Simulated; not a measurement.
Reactions of CH₆FGaSi₂, SMILES `F[SiH]1[GaH][CH]1[SiH3]`.

Isolated molecules relaxed with PBE0-D4/def2-TZVP; ΔE leaves out vibrations. CBS: MP2 limit from def2 TZ/QZ plus the TZ coupled-cluster correction, frozen cores. This one scheme is used for every species. For Ga, Ge, Mg outer-core shells are correlated without core-valence functions, which leaves a few kJ/mol of doubt a bond. Scalar relativity is left out up to krypton. One conformer a species, not always the lowest.

Problem. Order these by ΔE at CCSD(T)/CBS, lowest first. (Estimate.)
A. `F[Si@H]1[GaH][C@@H]1[SiH3]` + `[OH][Al]([OH])[SH]` → `[OH][Al]([SH])[O][SiH3]` + `F[SiH]1[CH2][GaH]1`
B. `F[Si@H]1[GaH][C@@H]1[SiH3]` + `[OH][Mg][Cl]` → `[SiH3][O][Mg][Cl]` + `F[SiH]1[CH2][GaH]1`
C. `F[Si@H]1[GaH][C@@H]1[SiH3]` + `C=C[SiH](O)O` → `O[SiH](O)/C=C/[SiH3]` + `F[SiH]1[CH2][GaH]1`
D. `F[Si@H]1[GaH][C@@H]1[SiH3]` + `N[CH2][GeH3]` → `[SiH3]N[CH2][GeH3]` + `F[SiH]1[CH2][GaH]1`
E. `F[Si@H]1[GaH][C@@H]1[SiH3]` + `CSBO` → `CSBO[SiH3]` + `F[SiH]1[CH2][GaH]1`

Solution. B (-92.4 kJ/mol), A (-81.9 kJ/mol), E (-60.1 kJ/mol), D (-16.2 kJ/mol), C (+34.7 kJ/mol).

Largest T1 diagnostic: 0.014, for `F[Si@H]1[GaH][C@@H]1[SiH3]`.

Wall times of runs on species here: PBE0-D4/def2-TZVP vibrational analysis (10 runs), 8.5 s to 4.4 min each. They ran on 2 to 4 threads of various Arm Neoverse and Intel Xeon processors (where recorded). Some shared hosts; development build.
